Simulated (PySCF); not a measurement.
One averaged value for each set of equivalent atoms, no relativistic terms, single conformer, isolated molecule. Coordinates at the GFN2-xTB level; shieldings: GIAO PBE0/pcSseg-1; PySCF 2.14.

δ = σ(ref) − σ, references computed at the same level: TMS for ¹H and ¹³C. Shifts are as computed. Against solution values, carbons near 30 ppm lie about +3 ppm off and those near 130 ppm about +5 ppm. Of 1211 compounds with measured shifts, 218 miss one by over three times the rms of a fit or turn the order of signals round; such compounds aren't used in these exercises.

(1) Order these molecules by the shift of their most deshielded carbon, lowest δ first.
A. FC1=C[C@H](F)C(F)=CO1
B. FC(F)(F)F
C. C=C(C)[C@@]1(F)CC(=O)C=C1F

(2) Order these molecules by the shift of their most shielded carbon, lowest δ first.
A. FC(F)(F)F
B. C=C(C)[C@@]1(F)CC(=O)C=C1F
C. FC1=C[C@H](F)C(F)=CO1
D. O=[P@@H](C(F)=C(F)F)C1CC1

(3) How many ¹³C and ¹H signals does each give (equivalence by symmetry and fast rotation, but not about amide C–N or C=N bonds)? `FC1=C[C@H](F)C(F)=CO1`, `C=C(C)[C@@]1(F)CC(=O)C=C1F`, `FC(F)(F)F`, `O=[P@@H](C(F)=C(F)F)C1CC1`

Results:

(1) B (129.3 ppm, CF4 carbon), A (169.9 ppm, alkene carbon bearing oxygen), C (199.3 ppm, ketone carbonyl carbon).

(2) D (2.1 ppm, three-membered-ring carbon), B (22.0 ppm, allylic methyl carbon), C (83.9 ppm, β carbon of an enol-ether or enamine type C=C), A (129.3 ppm, CF4 carbon).

(3) FC1=C[C@H](F)C(F)=CO1: 5 C, 3 H; C=C(C)[C@@]1(F)CC(=O)C=C1F: 8 C, 6 H; FC(F)(F)F: 1 C, 0 H; O=[P@@H](C(F)=C(F)F)C1CC1: 5 C, 6 H.

Run times: 4 timed runs behind this (PBE0/pcSseg-1 NMR shielding; inputs of 5 to 19 atoms) took 4.5 s to 2.2 min of wall time each, on one thread of Intel Xeon Platinum 8375C (where recorded). Some hosts were shared, so the times are rough.
